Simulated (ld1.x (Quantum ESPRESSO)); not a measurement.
**tin (Sn): variants of one TM potential**

Base potential:

tin (Sn), norm-conserving Troullier–Martins (Kleinman–Bylander form), made with ld1.x (Quantum ESPRESSO) 7.5 (LDA (PZ), scalar-relativistic). Core [Ar] 3d10 4s2, reference 4p6 4d10 5s1.75 5p2.25. Waves: 5s (bound): rc 1.90 bohr; 4p (bound): rc 1.20 bohr; 4d (bound): rc 1.50 bohr. Local part: all-electron potential smoothed inside 1.15 bohr (lloc = -2). Core correction: a·sin(br)/r model core, default radius (core density twice the valence density).

Occupied shells without a wave of their own: 5p. They enter only through the test configuration that unscreens the potential, and ld1.x also counts them in the model core charge.

All-electron outer shells of the reference configuration (LDA (PZ), scalar-relativistic, ld1.x):

```csv
shell,level (eV),outermost node (bohr),outermost maximum (bohr)
3d,-474.09,–,0.25
4s,-134.04,0.40,0.74
4p,-89.95,0.41,0.79
4d,-26.27,0.39,0.88
5s,-11.04,0.98,1.99
5p,-4.03,1.09,2.52
```

Cutoffs, loose and tight: the cutoffs (Ry, on a coarse ladder) from which the occupation-weighted sum of valence levels, in a spherical-Bessel basis at the reference potential, stays within 10 and 1 mRy of its value at 400 Ry. They do not see the model core or the augmentation charge, which bear on the density cutoff. Test errors are all-electron minus pseudo excitation energies from the reference, over the configurations 4p6 4d10 5s2 5p2; 4p6 4d10 5s2 5p1; 4p6 4d10 5s2 5p0; 4p5 4d10 5s2 5p2; 4p6 4d10 5s0 5p4; 4p6 4d10 5s1 5p0; 4p6 4d10 5s2 5p2.3 (two spin-polarised tests are not counted in the largest error). A dash means not determined; rows that change the core or the reference have their own tests.

With those shells counted twice in exchange and correlation these files are broken, and their errors move erratically; no question is asked of them.

A true bound ghost makes a file unfit for plane-wave use even where its test errors are small: the radial tests pick states by their node count and pass the ghost by.

The default core radius of the base comes out at 0.55 bohr.

```csv
change,outcome,"cutoff, loose","cutoff, tight",bound ghosts,largest test error (meV)
base,"generated, misses its reference levels by 0.17 eV",100 Ry,160 Ry,s,-1812
core correction a·sin(br)/r model core inside 0.94 bohr,"generated, misses its reference levels by 0.17 eV",100 Ry,160 Ry,s,-1812
local potential all-electron potential smoothed inside 1.58 bohr (lloc = -2),"generated, misses its reference levels by 0.27 eV",100 Ry,160 Ry,none,-615
functional PBEsol,"generated, misses its reference levels by 0.18 eV",100 Ry,160 Ry,s,-1989
local potential the d channel,generated,100 Ry,160 Ry,s,-1037
"type ultrasoft; waves now 5s (bound): rcut 1.65, rcutus 1.90 bohr; 5s channel at 0.1 Ry: rcut 1.65, rcutus 1.90 bohr; 4p (bound): rcut 1.15, rcutus 1.20 bohr; 5p (bound): rcut 1.15, rcutus 1.20 bohr; 4d (bound): rcut 1.30, rcutus 1.50 bohr; 4d channel at 2.2 Ry: rcut 1.30, rcutus 1.50 bohr; local potential all-electron potential smoothed inside 1.75 bohr (lloc = -2); augmentation PSQ, radius 0.90 bohr",failed: chargeps: negative rho,–,–,–,–
"all radii but the core radius scaled by about 1.10 (s 2.08, p 1.32, d 1.64 bohr); local potential all-electron potential smoothed inside 1.26 bohr (lloc = -2)",generated,90 Ry,140 Ry,s,-1184
wave 4p (bound): rc 1.20 bohr becomes 4p (bound): rc 1.28 bohr,"generated, misses its reference levels by 0.18 eV",90 Ry,160 Ry,s,-1865
wave 4d (bound): rc 1.50 bohr becomes 4d (bound): rc 1.32 bohr,"generated, misses its reference levels by 0.17 eV",100 Ry,160 Ry,s,-1812
reference 4p6 4d10 5s2 5p2,"generated, misses its reference levels by 0.17 eV",100 Ry,160 Ry,s,-1645
"core [Kr] 4d10, valence charge 4; reference 5s1 5p3; waves now 5p (bound): rc 1.95 bohr; 5s (bound): rc 2.15 bohr; local potential the s channel",generated,25 Ry,45 Ry,none,-218
```

Timing: 11 timed runs behind this (1 unconverged or failed) lasted 0.21 to 4.1 s of wall time each (median 2.6 s), on one thread (processor not recorded).
